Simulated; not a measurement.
Values are calculated unless marked as measured or tabulated.
Q: These are the eigenvalues of the occupied orbitals of an atom or ion with whole-number occupations (Ry). Code: a radial shooting solver on a logarithmic mesh with Libxc functionals. Model: Dirac Kohn-Sham, exchange-only B88, spin-unpolarised, spherical densities, finite nucleus; Fermi nuclear charge, rms radius of each element as measured or else 0.836 A^(1/3) + 0.57 fm.

orbital  eigenvalue
1s1/2     -10449.27
2s1/2     -2017.496
2p1/2     -1954.384
2p3/2     -1524.591
3s1/2     -523.4574
3p1/2     -493.8627
3p3/2     -392.6917
3d3/2     -345.9880
3d5/2     -326.5455
4s1/2     -140.5774
4p1/2     -126.7451
4p3/2     -99.28300
4d3/2     -77.40566
4d5/2     -72.52990
4f5/2     -43.69357
4f7/2     -42.33952
5s1/2     -33.39413
5p1/2     -27.66566
5p3/2     -20.55492
5d3/2     -12.16525
5d5/2     -11.11572
6s1/2      -5.92135
6p1/2      -4.19250
6p3/2      -3.04371
5f5/2      -1.97513
5f7/2      -1.82576
7s1/2      -1.21046
6f5/2      -0.19926

Which element is it, and in what charge state? The configuration may be excited. Open shells, if any, fill j = l - 1/2 first.

A: Z = 100, fermium, charge +1: Fm+ in [Hg] 5f12 6p4 7s1 6f2. The list shows which subshells hold electrons but not how many an open one holds; the 1s level, -5224.6 hartree, gives Z - s = 102.2 by -(Z - s)^2/2, which with screening and relativity narrows Z to a few neighbours, and the depths of the outer levels then fix element, charge and occupations together.

The calculation behind this took 0.22 s of wall time on one thread of Intel Xeon Platinum 8375C. The host was shared with other jobs, which can slow a run.
